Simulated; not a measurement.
Problem. All-electron calculation, scalar-relativistic Kohn-Sham, LDA (Slater exchange, Perdew-Wang correlation), spin-polarised, spherical densities, finite nucleus; open shells are filled with parallel spins first (spin-orbit coupling, left out, can overturn this in heavy ions); Fermi nuclear charge, rms radius of each element as measured or else 0.836 A^(1/3) + 0.57 fm. Program: a radial shooting solver on a logarithmic mesh with Libxc functionals. Response by self-consistent Sternheimer equations with the Hartree and adiabatic LDA kernel, the relativistic mass of each level held fixed and spin-orbit coupling left out. For heavy and open-shell atoms this level of theory can miss by tens of per cent. Rank Cu+, Th, F, F3+, V+, I+, In3+, Cl (NIST ground configurations) by static dipole polarisability, largest first.

Solution. Th 142.9, I+ 20.32, V+ 18.22, Cl 15.84, Cu+ 8.170, F 4.212, In3+ 3.540, F3+ 0.9295 bohr^3.

Cost: 8 timed runs behind this took 0.18 to 1.9 s of wall time each (median 0.5 s), on one thread (processor not recorded).
